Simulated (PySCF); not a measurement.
C₅H₁₃AsP₂.
Atom-mapped SMILES: `[CH2:1]=[CH:2][P:3]([CH2:4][PH2:5])[As:6]([CH3:7])[CH3:8]` (hydrogens: H9, H10 on C1; H11 on C2; H12, H13 on C4; H14, H15 on P5; H16, H17, H18 on C7; H19, H20, H21 on C8)

All values: PBE0/pcSseg-1 (PySCF, non-relativistic), on one gas-phase PBE0-D3(BJ)/def2-SVP geometry that isn't relaxed in the solvent. The solvent is an IEF-PCM continuum (van der Waals radii × 1.2). Specific hydrogen bonds and non-electrostatic terms are outside this model. Spin–orbit coupling is left out although an atom past zinc is present.

Gas phase at PBE0/pcSseg-1: HOMO -6.13 eV, LUMO -0.72 eV, dipole 1.16 D.

Q: What does the continuum do to the energy, the frontier levels and the dipole at PBE0/pcSseg-1 in tetrahydrofuran and methanol?

A: 
| solvent | ε | E(solvent) − E(gas) (kcal/mol) | polarisation term (kcal/mol) | distortion of the solute (kcal/mol) | HOMO (eV) | LUMO (eV) | dipole (D) |
| --- | --- | --- | --- | --- | --- | --- | --- |
| tetrahydrofuran | 7.426 | -3.54 | -3.93 | 0.39 | -6.18 | -0.64 | 1.49 |
| methanol | 32.61 | -4.28 | -4.88 | 0.60 | -6.21 | -0.64 | 1.58 |

The polarisation term is half the interaction of the solute with the surface charges that it induces; the rest is the cost of distorting the solute's density. The sum is the electrostatic part of solvation alone. From tetrahydrofuran to methanol the lowering changes by a factor 1.21, Onsager's factor (ε − 1)/(2ε + 1) by 1.18 and ε itself by 4.4.

Q: Which radius a makes the point-dipole formula ΔE = −[(ε − 1)/(2ε + 1)]·μ²/a³ give the value in methanol, with the gas-phase dipole?

A: μ = 0.455 au and |ΔE| = 0.00682 Eh give a = 1.29 Å; the farthest nucleus lies 4.35 Å from the centroid of the nuclei, so such a sphere wouldn't even hold the nuclei. The formula assumes a rigid point dipole at the centre of a sphere.

Q: Which Hirshfeld charges (PBE0/pcSseg-1) respond most in methanol (means over atoms taken as equivalent)?

A: 
| atoms | environment | gas (e) | solvent (e) | change |
| --- | --- | --- | --- | --- |
| P3 | three-coordinate phosphorus | +0.085 | +0.066 | -0.019 |
| As6 | arsenic bonded to 2 C and P | +0.160 | +0.142 | -0.018 |
| P5 | phosphine phosphorus | +0.084 | +0.069 | -0.015 |
| H11 | vinylic hydrogen | +0.040 | +0.047 | +0.007 |
| H14/H15 | P–H hydrogen | -0.014 | -0.008 | +0.006 |
| H12/H13 | methylene hydrogen | +0.036 | +0.042 | +0.006 |
| H9 | vinylic hydrogen | +0.051 | +0.057 | +0.006 |
| C4 | sp3 carbon bound to phosphorus | -0.165 | -0.162 | +0.003 |

Q: How do the nuclear quadrupole coupling constants eQVzz/h respond in methanol?

A: 
| nucleus | Q (barn) | gas (MHz) | solvent (MHz) | η gas | η solvent |
| --- | --- | --- | --- | --- | --- |
| 75As at As6 | 0.314 | -183.45 | -180.79 | 0.11 | 0.13 |

The values belong to the conformer `[CH2:1]=[CH:2][P:3]([CH2:4][PH2:5])[As:6]([CH3:7])[CH3:8]`: C1–C2–P3–C4 147°, C2–P3–C4–P5 168°, C2–P3–As6–C7 66°, H–P5–C4–P3 164°, H–P5–C4–P3 69°.

Timing: 3 timed runs behind this (PBE0/pcSseg-1 NMR shielding; inputs of 21 atoms) took 42 to 47 s of wall time each, on one thread of AMD EPYC 7R13. The hosts were shared with other jobs, which can slow a run.
